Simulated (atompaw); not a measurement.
# Pseudopotential generation for niobium: PAW (atompaw), PBE, non-relativistic.

```
Element                 : niobium (Nb)
Generator               : atompaw 4.2.0.5
Type                    : PAW
Functional              : PBE
Relativity              : non-relativistic
Frozen core             : [Kr]
Valence charge          : 5
Reference configuration : 4d4 5s1 5p0
Partial waves           : 5s (bound): rc 2.65 bohr; 5s channel at 0.3 Ry: rc 3.00 bohr; 5p (bound, empty): rc 3.00 bohr; 5p channel at 2.65 Ry: rc 3.00 bohr; 4d (bound): rc 3.00 bohr; 4d channel at 1.9 Ry: rc 3.00 bohr
Local potential         : troulliermartins scheme with l = 3 at 0 Ry, radius 2.30 bohr
Core correction         : smooth core density matched at 2.70 bohr
Augmentation charge     : besselshape compensation charge, radius 2.55 bohr; PAW radius 3.00 bohr; waves and projectors: custom rrkj gramschmidtortho
```

All-electron outer shells of the reference configuration (PBE, non-relativistic, ld1.x):

```csv
shell,level (eV),outermost node (bohr),outermost maximum (bohr)
4p,-33.92,0.55,1.13
5s,-3.72,1.44,3.19
4d,-3.24,0.55,1.47
5p,-1.09,1.64,4.31
```

Problem. Does this generation succeed?

Solution. No. atompaw 4.2.0.5 stopped with "atompaw: The overlap operator has at least one negative eigenvalue!": the overlap operator built from these waves and projectors is not positive definite.

Run time: the atompaw run behind this lasted 0.37 s of wall time on one thread (processor not recorded).
